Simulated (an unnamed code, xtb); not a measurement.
One start relaxed at several levels (xtb for GFN2-xTB, else the unnamed code in def2-TZVP with def2 ECPs; the unnamed code runs restricted): HfCl2(OH)2, start shape: seesaw, trans Cl/Cl.

```xyz
7

Hf     0.6519    -0.3972     0.0851
Cl     1.5341     1.4727     2.0534
Cl    -0.2302    -2.2671    -1.8831
O      0.5209     1.4300    -1.5920
H      0.7709     2.3074    -1.2626
O     -1.3249    -0.9402     1.4870
H     -1.9229    -1.6056     1.1122
```
Charge 0, spin multiplicity 1.

Bonds are judged by distance (1.2 times the sum of covalent radii, 1.32 for bridging hydrogen, 1.5 where pieces are held stiffly; atoms across a flat four-ring of two O, N, S or halogen bridges, and doubly bridged s-block atoms, are not joined).

```json
[
 {"level": "GFN2-xTB", "first stationary point": "minimum", "lowering from it (kcal/mol)": "0.0", "final structure": "same bonds, four-coordinate with largest angles of 118° and 118°", "point group": "C2", "Cl–Hf bonds (Å)": "2.248", "Hf–O bonds (Å)": "1.851", "O–H bonds (Å)": "0.963", "lowest mode (cm⁻¹)": "43", "rough cost (core-s, shared machine)": "-"},
 {"level": "PBE", "first stationary point": "minimum", "lowering from it (kcal/mol)": "0.0", "final structure": "same bonds, tetrahedral", "point group": "C2v", "Cl–Hf bonds (Å)": "2.369", "Hf–O bonds (Å)": "1.912", "O–H bonds (Å)": "0.962", "lowest mode (cm⁻¹)": "58", "rough cost (core-s, shared machine)": "200"},
 {"level": "B3LYP (VWN5)", "first stationary point": "minimum", "lowering from it (kcal/mol)": "0.0", "final structure": "same bonds, tetrahedral", "point group": "C2v", "Cl–Hf bonds (Å)": "2.376", "Hf–O bonds (Å)": "1.909", "O–H bonds (Å)": "0.955", "lowest mode (cm⁻¹)": "97", "rough cost (core-s, shared machine)": "400"}
]
```

Spin–orbit coupling is left out, which matters for heavy atoms.
